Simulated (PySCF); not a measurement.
CH₄AlFOS. Atoms are numbered in the order given.

```xyz
9

Al     0.0134     0.8059     0.0000
F     -0.9498     2.1612     0.0000
O      1.7049     0.9265     0.0000
H      2.2260     1.7338     0.0000
S     -0.8844    -1.1584     0.0000
C      0.6426    -2.2088     0.0000
H      1.5547    -1.5991     0.0000
H      0.6247    -2.8433     0.8962
H      0.6247    -2.8433    -0.8962
```

The structure is a stationary point at B3LYP-D3(BJ)/def2-SVP. The structure was generated by enumeration; whether it is a known compound was not checked. The values are those of a single conformer.

The numbers are results of HF/def2-TZVP in PySCF, not measurements.

ESP charges are fitted to the potential on shells at 1.4 to 2.0 van der Waals radii. Atomic charges (e):

```
atom  ESP fit    IAO  meta-Löwdin  Löwdin
----  -------  -----  -----------  ------
Al1      1.13   1.42         1.31   -0.19
F2      -0.47  -0.63        -0.60   -0.09
O3      -0.83  -0.90        -0.85     [?]
H4       0.43   0.38         0.36    0.19
S5      -0.42  -0.28        -0.26     [?]
C6      -0.15  -0.43        -0.32   -0.45
H7       0.06   0.15         0.13     [?]
H8       0.12   0.14         0.12     [?]
H9       0.12   0.14         0.12     [?]
```

Problem. Fill in the missing entries. (An estimate is asked for; the answer gives what the named calculation found.)

Solution. 
- O3, Löwdin: -0.17
- S5, Löwdin: 0.39
- H7, Löwdin: 0.11
- H8, Löwdin: 0.10
- H9, Löwdin: 0.10
